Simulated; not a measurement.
Species: Lv0.375+. Configuration: [Rn] 5f14 6d10 7s2 7p(up 3, down 0.625) (fractional occupations, a model configuration).

Calculated with a radial shooting solver on a logarithmic mesh with Libxc functionals: scalar-relativistic Kohn-Sham, PBE, spin-polarised, spherical densities, point nucleus.

Energy parts (Ry):
total: -103813.8508
kinetic: 146788.9146
electron-nucleus: -285355.7779
Hartree: 36222.7762
exchange-correlation: -1469.7636

Orbitals (lengths in bohr, moments of r in powers of bohr; r(max) is where P^2 peaks):
orbital   occ.  eigenvalue (Ry)      <r^4>       <r>    r(max)   <1/r>
1s up        1        -15776.35  4.720e-08  0.008997  0.004630   215.9
1s down      1        -15776.35  4.720e-08  0.008997  0.004630   215.9
2s up        1        -3276.001  5.591e-06   0.03798   0.03146   50.55
2s down      1        -3276.000  5.591e-06   0.03798   0.03146   50.55
2p up        3        -2359.611  7.705e-06   0.03967   0.03033   32.96
2p down      3        -2359.609  7.705e-06   0.03967   0.03033   32.96
3s up        1        -885.4729  0.0002029   0.10000   0.09219   17.59
3s down      1        -885.4719  0.0002029   0.10000   0.09219   17.59
3p up        3        -643.0404  0.0003329    0.1118    0.1030   12.92
3p down      3        -643.0395  0.0003329    0.1118    0.1030   12.92
3d up        5        -513.3598  0.0002728    0.1037   0.08574   11.53
3d down      5        -513.3590  0.0002728    0.1037   0.08574   11.53
4s up        1        -258.3058   0.003782    0.2135    0.2051   7.603
4s down      1        -258.3046   0.003782    0.2135    0.2051   7.603
4p up        3        -180.3314   0.006670    0.2447    0.2348   5.902
4p down      3        -180.3301   0.006670    0.2447    0.2348   5.902
4d up        5        -131.0849   0.008148    0.2531    0.2379   5.254
4d down      5        -131.0836   0.008148    0.2531    0.2379   5.254
4f up        7        -86.77184   0.007233    0.2393    0.1998   4.880
4f down      7        -86.77057   0.007233    0.2393    0.1998   4.880
5s up        1        -70.18012    0.05320    0.4188    0.4073   3.598
5s down      1        -70.17769    0.05320    0.4188    0.4073   3.598
5p up        3        -44.08940     0.1039    0.4929    0.4752   2.842
5p down      3        -44.08723     0.1039    0.4929    0.4752   2.842
5d up        5        -25.89343     0.1737    0.5531    0.5213   2.434
5d down      5        -25.89069     0.1736    0.5531    0.5213   2.434
5f up        7         -9.42945     0.3609    0.6403    0.5661   2.019
5f down      7         -9.42567     0.3607    0.6402    0.5660   2.019
6s up        1        -14.49150     0.8335    0.8349    0.7941   1.671
6s down      1        -14.48517     0.8336    0.8350    0.7940   1.670
6p up        3         -7.12610      2.166     1.051    0.9739   1.262
6p down      3         -7.12059      2.155     1.050    0.9741   1.263
6d up        5         -2.14214      8.153     1.411     1.216  0.9188
6d down      5         -2.12050      7.785     1.399     1.214  0.9253
7s up        1         -1.84583      26.24     1.941     1.727  0.6659
7s down      1         -1.77891      25.12     1.919     1.713  0.6755
7p up        3         -0.60160      152.4     2.937     2.482  0.4258
7p down  0.625         -0.49997      171.4     2.986     2.466  0.4222

The highest occupied level is 7p down at -6.802 eV. Spin moment in Bohr magnetons: 2.375.

Run time: the calculation behind this took 0.45 s of wall time on one thread (processor not recorded).
